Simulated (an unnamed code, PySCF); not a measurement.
The unnamed-code input:
Unnamed-code input:
```yaml
crystal:
  periodic: [false, false, false]
  atoms:
    - {symbol: O, position_ang: [2.18772998, 0.77056568, 0.14399269]}
    - {symbol: C, position_ang: [1.00035485, 0.35234655, 0.06584167]}
    - {symbol: C, position_ang: [-0.04515596, 1.09306027, -0.57422134]}
    - {symbol: C, position_ang: [-1.33445772, 0.62980775, -0.65437662]}
    - {symbol: C, position_ang: [-1.69626729, -0.59746192, -0.11164545]}
    - {symbol: C, position_ang: [-0.71393632, -1.35129632, 0.51955478]}
    - {symbol: C, position_ang: [0.58051804, -0.90449420, 0.60945797]}
    - {symbol: H, position_ang: [0.21270579, 2.05532444, -1.00614464]}
    - {symbol: H, position_ang: [-2.09237270, 1.23364712, -1.15282369]}
    - {symbol: H, position_ang: [-2.71799632, -0.95733692, -0.17889393]}
    - {symbol: H, position_ang: [-0.98055295, -2.31599781, 0.95056891]}
    - {symbol: H, position_ang: [1.33004280, -1.51193511, 1.10768575]}
basis:
  gaussian:
    orbitals: STO-3G
hamiltonian:
  xc: blyp
total_charge: -1
accuracy: high
```

Problem. Write the same job for PySCF.

Solution. This is not unique; one that fits is 
```python
from pyscf import gto, scf, dft

mol = gto.M(
    atom='''
O     2.18772998    0.77056568    0.14399269
C     1.00035485    0.35234655    0.06584167
C    -0.04515596    1.09306027   -0.57422134
C    -1.33445772    0.62980775   -0.65437662
C    -1.69626729   -0.59746192   -0.11164545
C    -0.71393632   -1.35129632    0.51955478
C     0.58051804   -0.90449420    0.60945797
H     0.21270579    2.05532444   -1.00614464
H    -2.09237270    1.23364712   -1.15282369
H    -2.71799632   -0.95733692   -0.17889393
H    -0.98055295   -2.31599781    0.95056891
H     1.33004280   -1.51193511    1.10768575
''',
    basis='sto-3g',
    charge=-1,
    verbose=4,
)

mf = dft.RKS(mol)
mf.xc = 'blyp'
mf.grids.atom_grid = (99, 590)
mf.grids.prune = None
mf.kernel()
```

Both were run: the unnamed code gave -302.708990 Eh and PySCF -302.708990 Eh, 0.000 mEh apart.
